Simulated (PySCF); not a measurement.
PySCF input for dichloro(silyloxy)silane (Cl2H4OSi2), SMILES [SiH3]O[SiH](Cl)Cl, PBE/def2-TZVP. The structure is a stationary point at ωB97X-D3(BJ)/def2-SVP. The values are those of a single conformer.

```python
import numpy as np
from pyscf import gto, scf, dft, lo
from pyscf.data import radii
from pyscf.prop.polarizability import rks as pol

mol = gto.M(
    atom='''
    Si   -2.27048520   -0.48227254    0.44891104
    O    -0.78677535    0.01474536    1.05537532
    Si    0.67790905    0.37643797    0.43342026
    Cl    0.41000315    1.47179367   -1.28237068
    Cl    1.66025019   -1.34806786   -0.07307185
    H    -2.05220807   -1.32306532   -0.76025938
    H    -3.08209337    0.71261126    0.09616061
    H    -2.94883239   -1.26917953    1.50961215
    H     1.47909571    1.14001572    1.40136897
    ''',
    basis='def2-TZVP',
    charge=0,
    spin=0,
    max_memory=1600,
    verbose=4,
)
mf = dft.RKS(mol, xc='pbe').density_fit(auxbasis='def2-universal-jkfit')
mf.grids.level = 3
mf.conv_tol = 1e-10
mf.max_cycle = 100
mf.kernel()
mf.analyze()

# [left out here: the lines that compute and print the populations, bond orders and multipoles]
```

Output:

```
[...]
MO #126 energy= 1.72401337952249   occ= 0
MO #127 energy= 1.77397734992104   occ= 0
MO #128 energy= 1.7775460621476    occ= 0
MO #129 energy= 1.78869969961896   occ= 0
MO #130 energy= 1.8008377210622    occ= 0
MO #131 energy= 1.81088299516575   occ= 0
MO #132 energy= 1.82662034653301   occ= 0
MO #133 energy= 1.84110792186917   occ= 0
MO #134 energy= 1.87956756690485   occ= 0
MO #135 energy= 1.88207020833827   occ= 0
MO #136 energy= 1.90292140949829   occ= 0
MO #137 energy= 1.95237249707935   occ= 0
MO #138 energy= 1.95678720155229   occ= 0
MO #139 energy= 1.9811424319962    occ= 0
MO #140 energy= 1.98524939950979   occ= 0
MO #141 energy= 1.98931344247941   occ= 0
MO #142 energy= 1.99257240978962   occ= 0
MO #143 energy= 1.99314414177021   occ= 0
MO #144 energy= 2.01430992395929   occ= 0
MO #145 energy= 2.06580142279089   occ= 0
MO #146 energy= 2.08228403906234   occ= 0
MO #147 energy= 2.10856473061276   occ= 0
MO #148 energy= 2.11773741586289   occ= 0
MO #149 energy= 2.12231905383866   occ= 0
MO #150 energy= 2.12948355114785   occ= 0
MO #151 energy= 2.15790742812242   occ= 0
MO #152 energy= 2.16915743731428   occ= 0
MO #153 energy= 2.19037039258228   occ= 0
MO #154 energy= 2.19401157636912   occ= 0
MO #155 energy= 2.21244092573479   occ= 0
MO #156 energy= 2.24386051873368   occ= 0
MO #157 energy= 2.27479792084581   occ= 0
MO #158 energy= 2.29176239887177   occ= 0
MO #159 energy= 2.31533285445924   occ= 0
MO #160 energy= 2.37834589289966   occ= 0
MO #161 energy= 2.45084621310855   occ= 0
MO #162 energy= 2.47217628491981   occ= 0
MO #163 energy= 2.49343790746375   occ= 0
MO #164 energy= 2.52065259928879   occ= 0
MO #165 energy= 2.57671605531689   occ= 0
MO #166 energy= 2.59534229795564   occ= 0
MO #167 energy= 2.70767803422158   occ= 0
MO #168 energy= 2.75263777986326   occ= 0
MO #169 energy= 2.7684222658275    occ= 0
MO #170 energy= 2.81459871083941   occ= 0
MO #171 energy= 2.83603655777821   occ= 0
MO #172 energy= 2.86972291744469   occ= 0
MO #173 energy= 3.28758799574911   occ= 0
MO #174 energy= 3.36755720298834   occ= 0
MO #175 energy= 5.00038102225926   occ= 0
MO #176 energy= 5.00570997222899   occ= 0
MO #177 energy= 5.05813534995458   occ= 0
MO #178 energy= 5.07385194012295   occ= 0
MO #179 energy= 5.14751588272258   occ= 0
MO #180 energy= 5.15827204447112   occ= 0
MO #181 energy= 5.22673876740316   occ= 0
MO #182 energy= 6.01557983491172   occ= 0
MO #183 energy= 6.01699029774291   occ= 0
MO #184 energy= 6.07712675625291   occ= 0
MO #185 energy= 6.13199331577268   occ= 0
MO #186 energy= 6.28086062299801   occ= 0
MO #187 energy= 6.30576962780791   occ= 0
MO #188 energy= 6.34850863683538   occ= 0
MO #189 energy= 6.48441452959162   occ= 0
MO #190 energy= 6.52281288195049   occ= 0
MO #191 energy= 6.69674024165152   occ= 0
MO #192 energy= 6.85926238811882   occ= 0
MO #193 energy= 10.4945193469439   occ= 0
MO #194 energy= 10.5386352548813   occ= 0
MO #195 energy= 10.5429046208577   occ= 0
MO #196 energy= 10.5494814203052   occ= 0
MO #197 energy= 10.5805381260389   occ= 0
MO #198 energy= 10.882340019492    occ= 0
MO #199 energy= 10.8943852014277   occ= 0
MO #200 energy= 11.3865232222116   occ= 0
MO #201 energy= 24.5713123649896   occ= 0
MO #202 energy= 24.8512926365154   occ= 0
MO #203 energy= 43.232647200296    occ= 0
 ** Mulliken pop on meta-lowdin orthogonal AOs  **
 ** Mulliken pop  **
pop of  0 Si 1s           1.99998
pop of  0 Si 2s           1.99956
pop of  0 Si 3s           1.05443
pop of  0 Si 4s           0.00476
pop of  0 Si 5s           0.00033
pop of  0 Si 2px          1.99978
pop of  0 Si 2py          1.99979
pop of  0 Si 2pz          1.99979
pop of  0 Si 3px          0.54649
pop of  0 Si 3py          0.81825
pop of  0 Si 3pz          0.80249
pop of  0 Si 4px          0.00868
pop of  0 Si 4py          0.01088
pop of  0 Si 4pz          0.01123
pop of  0 Si 5px          0.00147
pop of  0 Si 5py          0.00068
pop of  0 Si 5pz          0.00082
pop of  0 Si 6px          0.00017
pop of  0 Si 6py          0.00009
pop of  0 Si 6pz          0.00009
pop of  0 Si 3dxy         0.01148
pop of  0 Si 3dyz         0.00844
pop of  0 Si 3dz^2        0.00592
pop of  0 Si 3dxz         0.00845
pop of  0 Si 3dx2-y2      0.00743
pop of  0 Si 4dxy         0.00232
pop of  0 Si 4dyz         0.00224
pop of  0 Si 4dz^2        0.00116
pop of  0 Si 4dxz         0.00201
pop of  0 Si 4dx2-y2      0.00093
pop of  0 Si 4f-3         0.00035
pop of  0 Si 4f-2         0.00064
pop of  0 Si 4f-1         0.00068
pop of  0 Si 4f+0         0.00014
pop of  0 Si 4f+1         0.00011
pop of  0 Si 4f+2         0.00025
pop of  0 Si 4f+3         0.00045
pop of  1 O 1s            1.99993
pop of  1 O 2s            1.62938
pop of  1 O 3s            0.00156
pop of  1 O 4s            0.00111
pop of  1 O 5s            0.00014
pop of  1 O 2px           1.55174
pop of  1 O 2py           1.79157
pop of  1 O 2pz           1.78163
pop of  1 O 3px           0.00154
pop of  1 O 3py           0.00489
pop of  1 O 3pz           0.00475
pop of  1 O 4px           0.00226
pop of  1 O 4py           0.00063
pop of  1 O 4pz           0.00086
pop of  1 O 3dxy          0.00081
pop of  1 O 3dyz          0.00172
pop of  1 O 3dz^2         0.00200
pop of  1 O 3dxz          0.00254
pop of  1 O 3dx2-y2       0.00160
pop of  1 O 4dxy          0.00017
pop of  1 O 4dyz          0.00027
pop of  1 O 4dz^2         0.00030
pop of  1 O 4dxz          0.00037
pop of  1 O 4dx2-y2       0.00027
pop of  1 O 4f-3          0.00043
pop of  1 O 4f-2          0.00011
pop of  1 O 4f-1          0.00002
pop of  1 O 4f+0          0.00013
pop of  1 O 4f+1          0.00014
pop of  1 O 4f+2          0.00028
pop of  1 O 4f+3          0.00042
pop of  2 Si 1s           1.99998
pop of  2 Si 2s           1.99958
pop of  2 Si 3s           0.95403
pop of  2 Si 4s           0.00865
pop of  2 Si 5s           0.00040
pop of  2 Si 2px          1.99981
pop of  2 Si 2py          1.99980
pop of  2 Si 2pz          1.99980
pop of  2 Si 3px          0.60620
pop of  2 Si 3py          0.64103
pop of  2 Si 3pz          0.66249
pop of  2 Si 4px          0.01019
pop of  2 Si 4py          0.01547
pop of  2 Si 4pz          0.01527
pop of  2 Si 5px          0.00202
pop of  2 Si 5py          0.00078
pop of  2 Si 5pz          0.00114
pop of  2 Si 6px          0.00023
pop of  2 Si 6py          0.00007
pop of  2 Si 6pz          0.00009
pop of  2 Si 3dxy         0.01568
pop of  2 Si 3dyz         0.01359
pop of  2 Si 3dz^2        0.01322
pop of  2 Si 3dxz         0.01502
pop of  2 Si 3dx2-y2      0.01352
pop of  2 Si 4dxy         0.00368
pop of  2 Si 4dyz         0.00384
pop of  2 Si 4dz^2        0.00215
pop of  2 Si 4dxz         0.00348
pop of  2 Si 4dx2-y2      0.00213
pop of  2 Si 4f-3         0.00068
pop of  2 Si 4f-2         0.00148
pop of  2 Si 4f-1         0.00130
pop of  2 Si 4f+0         0.00054
pop of  2 Si 4f+1         0.00048
pop of  2 Si 4f+2         0.00096
pop of  2 Si 4f+3         0.00103
pop of  3 Cl 1s           1.99999
pop of  3 Cl 2s           1.99963
pop of  3 Cl 3s           1.86347
pop of  3 Cl 4s           0.00177
pop of  3 Cl 5s           0.00022
pop of  3 Cl 2px          1.99989
pop of  3 Cl 2py          1.99989
pop of  3 Cl 2pz          1.99988
pop of  3 Cl 3px          1.90127
pop of  3 Cl 3py          1.81212
pop of  3 Cl 3pz          1.66420
pop of  3 Cl 4px          0.00119
pop of  3 Cl 4py          0.00175
pop of  3 Cl 4pz          0.00211
pop of  3 Cl 5px          0.00018
pop of  3 Cl 5py          0.00030
pop of  3 Cl 5pz          0.00058
pop of  3 Cl 6px          0.00010
pop of  3 Cl 6py          0.00012
pop of  3 Cl 6pz          0.00012
pop of  3 Cl 3dxy         0.00165
pop of  3 Cl 3dyz         0.00817
pop of  3 Cl 3dz^2        0.00630
pop of  3 Cl 3dxz         0.00344
pop of  3 Cl 3dx2-y2      0.00159
pop of  3 Cl 4dxy         0.00019
pop of  3 Cl 4dyz         0.00046
pop of  3 Cl 4dz^2        0.00050
pop of  3 Cl 4dxz         0.00038
pop of  3 Cl 4dx2-y2      0.00018
pop of  3 Cl 4f-3         0.00004
pop of  3 Cl 4f-2         0.00026
pop of  3 Cl 4f-1         0.00073
pop of  3 Cl 4f+0         0.00032
pop of  3 Cl 4f+1         0.00021
pop of  3 Cl 4f+2         0.00031
pop of  3 Cl 4f+3         0.00005
pop of  4 Cl 1s           1.99999
pop of  4 Cl 2s           1.99963
pop of  4 Cl 3s           1.86212
pop of  4 Cl 4s           0.00184
pop of  4 Cl 5s           0.00022
pop of  4 Cl 2px          1.99989
pop of  4 Cl 2py          1.99988
pop of  4 Cl 2pz          1.99989
pop of  4 Cl 3px          1.83135
pop of  4 Cl 3py          1.64960
pop of  4 Cl 3pz          1.89224
pop of  4 Cl 4px          0.00159
pop of  4 Cl 4py          0.00219
pop of  4 Cl 4pz          0.00152
pop of  4 Cl 5px          0.00029
pop of  4 Cl 5py          0.00058
pop of  4 Cl 5pz          0.00020
pop of  4 Cl 6px          0.00011
pop of  4 Cl 6py          0.00012
pop of  4 Cl 6pz          0.00012
pop of  4 Cl 3dxy         0.00725
pop of  4 Cl 3dyz         0.00428
pop of  4 Cl 3dz^2        0.00290
pop of  4 Cl 3dxz         0.00171
pop of  4 Cl 3dx2-y2      0.00523
pop of  4 Cl 4dxy         0.00044
pop of  4 Cl 4dyz         0.00039
pop of  4 Cl 4dz^2        0.00021
pop of  4 Cl 4dxz         0.00018
pop of  4 Cl 4dx2-y2      0.00051
pop of  4 Cl 4f-3         0.00032
pop of  4 Cl 4f-2         0.00030
pop of  4 Cl 4f-1         0.00027
pop of  4 Cl 4f+0         0.00019
pop of  4 Cl 4f+1         0.00010
pop of  4 Cl 4f+2         0.00017
pop of  4 Cl 4f+3         0.00062
pop of  5 H 1s            1.08327
pop of  5 H 2s            0.00383
pop of  5 H 3s            0.00090
pop of  5 H 2px           0.00034
pop of  5 H 2py           0.00125
pop of  5 H 2pz           0.00260
pop of  6 H 1s            1.08120
pop of  6 H 2s            0.00382
pop of  6 H 3s            0.00084
pop of  6 H 2px           0.00109
pop of  6 H 2py           0.00291
pop of  6 H 2pz           0.00024
pop of  7 H 1s            1.07539
pop of  7 H 2s            0.00395
pop of  7 H 3s            0.00067
pop of  7 H 2px           0.00078
pop of  7 H 2py           0.00110
pop of  7 H 2pz           0.00225
pop of  8 H 1s            1.07304
pop of  8 H 2s            0.00557
pop of  8 H 3s            0.00133
pop of  8 H 2px           0.00170
pop of  8 H 2py           0.00153
pop of  8 H 2pz           0.00225
 [note: PySCF takes these on meta-Lowdin orbitals]
 ** Mulliken atomic charges  **
charge of    0Si =      0.68723
charge of    1O =     -0.78357
charge of    2Si =      0.99020
charge of    3Cl =     -0.27357
charge of    4Cl =     -0.26843
charge of    5H =     -0.09219
charge of    6H =     -0.09009
charge of    7H =     -0.08415
charge of    8H =     -0.08542
Dipole moment(X, Y, Z, Debye): -0.76491,  0.09938,  0.60633
Mulliken charges [ 0.2619 -0.315   0.5058 -0.1973 -0.1928 -0.0177 -0.0218 -0.0203 -0.0028] spin [0. 0. 0. 0. 0. 0. 0. 0. 0.]
lowdin charges [ 0.1579  0.0063 -0.5436  0.2589  0.2613 -0.035  -0.0379 -0.0369 -0.0309] spin [0. 0. 0. 0. 0. 0. 0. 0. 0.]
meta_lowdin charges [ 0.6872 -0.7836  0.9902 -0.2736 -0.2684 -0.0922 -0.0901 -0.0841 -0.0854] spin [0. 0. 0. 0. 0. 0. 0. 0. 0.]
IAO charges [ 0.8135 -0.8436  1.1062 -0.2985 -0.295  -0.1248 -0.1231 -0.1161 -0.1185] spin [0. 0. 0. 0. 0. 0. 0. 0. 0.]
bond order Si1-O2: Mayer 1.089, Wiberg (Lowdin) 1.511
bond order Si1-Si3: Mayer 0.075, Wiberg (Lowdin) 0.220
bond order O2-Si3: Mayer 1.257, Wiberg (Lowdin) 1.656
bond order Si3-Cl4: Mayer 1.188, Wiberg (Lowdin) 1.856
bond order Si3-Cl5: Mayer 1.211, Wiberg (Lowdin) 1.880
bond order Si1-H6: Mayer 0.938, Wiberg (Lowdin) 0.962
bond order Si1-H7: Mayer 0.938, Wiberg (Lowdin) 0.968
bond order Si1-H8: Mayer 0.941, Wiberg (Lowdin) 0.969
bond order Si3-H9: Mayer 0.919, Wiberg (Lowdin) 0.923
dipole / D [-0.7649  0.0994  0.6063] traceless quadrupole (Buckingham) / D A [[ 2.7093  2.2153  1.3915]
 [ 2.2153 -1.2755  1.3088]
 [ 1.3915  1.3088 -1.4339]]
ESP charges [ 0.27   -0.1383  0.0117 -0.0545 -0.049  -0.039  -0.0391 -0.0407  0.0789]
Isotropic polarizability 75.7786544089
Polarizability anisotropy 8.65884589529
 [note: PySCF takes this from the diagonal elements alone, so it depends on the axes; with the off-diagonal elements (xy -2.76, xz -2.44, yz -4.57 bohr^3) the true anisotropy is larger]
```

Self-consistency was reached.
